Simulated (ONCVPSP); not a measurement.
zinc: ONCV pseudisation with PBE, scalar-relativistic reference atom.

| Property | Result |
| --- | --- |
| Element | Zn |
| Generator | ONCVPSP 4.0.1 |
| Type | optimised norm-conserving Vanderbilt (ONCV) |
| Functional | PBE |
| Relativity | scalar-relativistic |
| Frozen core | [Ne] |
| Valence charge | 20 |
| Reference configuration | 3s2 3p6 3d10 4s2 |
| Partial waves | 3s+4s: rc 1.10 bohr, ncon 4, nbas 8, qcut 10.6 1/bohr, 2 projectors; 3p: rc 1.05 bohr, ncon 5, nbas 10, qcut 14 1/bohr, 2 projectors, debl 3.7 Ha; 3d: rc 1.50 bohr, ncon 4, nbas 8, qcut 10.9 1/bohr, 2 projectors, debl 1.7 Ha; f scattering state at 0.02 Ha: rc 1.50 bohr, ncon 4, nbas 9, qcut 6.7 1/bohr, 2 projectors, debl 3.8 Ha |
| Local potential | polynomial inside 0.80 bohr (lpopt 5, dvloc0 4 Ha) |
| Core correction | polynomial model core, fcfact 0.3 |

All-electron outer shells of the reference configuration (PBE, scalar-relativistic, ld1.x):

```json
{"shell": "2p", "level (eV)": "-1004.03", "outermost node (bohr)": "–", "outermost maximum (bohr)": "0.15"}
{"shell": "3s", "level (eV)": "-129.23", "outermost node (bohr)": "0.28", "outermost maximum (bohr)": "0.59"}
{"shell": "3p", "level (eV)": "-83.40", "outermost node (bohr)": "0.25", "outermost maximum (bohr)": "0.59"}
{"shell": "3d", "level (eV)": "-10.14", "outermost node (bohr)": "–", "outermost maximum (bohr)": "0.57"}
{"shell": "4s", "level (eV)": "-5.98", "outermost node (bohr)": "0.85", "outermost maximum (bohr)": "2.09"}
```

**Question.** Does the generator finish with these settings?

**Answer.** No. ONCVPSP 4.0.1 stopped with "ERROR pspot: first pseudo wave function has node, program will stop": the optimised pseudo-wave of the first projector has a node, so the radial equation cannot be inverted for a potential. It happened in the f channel.

Run time: the ONCVPSP run behind this lasted 2.8 s of wall time on one thread (processor not recorded).
